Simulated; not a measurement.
Reaction (ligand exchange at the Al–O bond): `CC[O][AlH][F]` + CH₃SH → `C[S][AlH][F]` + ethanol

Gas-phase electronic energies from the program, PBE0-D4/def2-TZVP geometries. CBS: MP2 limit from def2 TZ/QZ plus the TZ coupled-cluster correction, frozen cores. This one scheme is used for every species. Functionals use def2-TZVPP. B3LYP here is the variant with VWN-RPA as its local correlation; programs differ in this. HSE06 is defined as in plane-wave codes. One conformer a species, not always the lowest.

`CC[O][AlH][F]`:

```xyz
11

C     0.292   -1.598   -0.280
C    -0.196   -0.250   -0.762
O     0.417    0.789   -0.045
Al   -0.066    1.995    1.009
F     1.102    2.985    1.609
H    -0.152   -2.400   -0.875
H     1.378   -1.662   -0.365
H     0.021   -1.759    0.766
H    -1.290   -0.196   -0.676
H     0.048   -0.125   -1.823
H    -1.556    2.222    1.443
```

CH₃SH:

Z-matrix (Å, degrees):
```
C
S 1 1.806
H 1 1.089 2 111.5
H 1 1.089 2 111.5 3 -123.8
H 1 1.090 2 106.2 3 118.1
H 2 1.342 1 97.1 3 61.9
```

`C[S][AlH][F]`:

```xyz
8

C    -0.661   -0.666    1.003
S    -0.871   -0.576   -0.807
Al    0.746    0.773   -1.281
F     0.983    1.183   -2.858
H     0.170   -0.052    1.352
H    -1.579   -0.322    1.477
H    -0.476   -1.703    1.281
H     1.687    1.363   -0.166
```

`CCO`:

```xyz
9

C     0.637    0.169   -0.632
C    -0.541   -0.375    0.147
O    -0.447   -0.118    1.533
H     0.555   -0.092   -1.691
H     1.574   -0.237   -0.247
H     0.684    1.260   -0.564
H    -0.586   -1.463    0.055
H    -1.481    0.022   -0.261
H    -0.394    0.833    1.659
```

```tsv
level	ΔE (kcal/mol)	difference from CCSD(T)/CBS
LDA (SPW92)	5.0	-1.5
PBE-D4	4.3	-2.2
BLYP-D4	7.7	1.2
B97M-V	6.4	-0.1
PBE0-D4	4.7	-1.8
r2SCANh-D4	6.2	-0.3
r2SCAN0-D4	6.2	-0.3
HSE06-D4	4.6	-1.9
BHLYP-D4	8.2	1.7
CAM-B3LYP-D4	8.9	2.4
ωB97X-V	7.0	0.5
ωB97M-V	6.9	0.4
B2PLYP	8.0	1.5
PBE-QIDH	5.8	-0.7
PBE	4.5	-2.0
revPBE	4.4	-2.1
r2SCAN	6.2	-0.3
PBE0	4.8	-1.7
B3LYP	8.0	1.5
r2SCANh	6.2	-0.3
r2SCAN0	6.2	-0.3
HSE06	4.7	-1.8
BHLYP	8.6	2.1
CAM-B3LYP	9.0	2.5
RPA@PBE/def2-TZVPP	8.0	1.5
HF/def2-SVP	9.3	2.8
MP2/def2-SVP	8.6	2.1
CCSD/def2-SVP	8.9	2.4
CCSD(T)/def2-SVP	8.5	2.0
HF/def2-TZVPP	9.4	2.9
MP2/def2-TZVPP	7.3	0.8
SCS-MP2/def2-TZVPP	8.3	1.8
CCSD/def2-TZVPP	7.9	1.4
CCSD(T)/def2-TZVPP	7.3	0.8
HF/def2-QZVPP	9.8	3.3
MP2/def2-QZVPP	7.0	0.5
SCS-MP2/def2-QZVPP	7.9	1.4
HF/CBS(def2)	9.9	3.4
MP2/CBS(def2)	6.5	0.0
CCSD/CBS(def2)	7.2	0.7
CCSD(T)/CBS	6.5	0
```

Largest T1 diagnostic among the species: 0.012.

In def2-TZVPP, CCSD(T) changes the Hartree–Fock value by −2.1 kcal/mol (the triples alone add −0.6 kcal/mol) and MP2 changes it by −2.1 kcal/mol. At CCSD(T), def2-SVP lies +2.0 kcal/mol from the extrapolated value and def2-TZVPP +0.8 kcal/mol. Leaving LDA and LC-ωPBE aside and taking each functional with its dispersion term where it has one, the values, not all of them listed here, spread over 4.6 kcal/mol, from revPBE-D4 to CAM-B3LYP-D4.

CCSD(T)/CBS has its own doubt, a few kJ/mol and more with outer-core shells, so smaller differences from it don't rank the levels.

Wall-clock times of runs on species here (6 to 11 atoms): BLYP-D4/def2-TZVPP single point (4 runs), 0.3 to 1.7 s each on 2 to 4 threads; CCSD(T)/def2-SVP single point (4 runs), 0.2 to 3.3 s each on 2 to 4 threads; CAM-B3LYP-D4/def2-TZVPP single point (4 runs), 0.45 to 2.8 s each on 2 to 4 threads; wB97X-V/def2-TZVPP single point (4 runs), 0.9 to 6 s each on 2 to 4 threads; CCSD(T)/def2-QZVPP single point (2 runs), 6.5 to 14 s each on 2 to 4 threads, plus one NVIDIA H100 GPU for one of the runs; PBE0-D4/def2-TZVP vibrational analysis (4 runs), 7.5 to 97 s each on 2 to 4 threads. They ran on Intel Xeon 6975P-C or Intel Xeon Platinum 8488C (where recorded). Some hosts and some GPUs were shared, and the program was a development build.
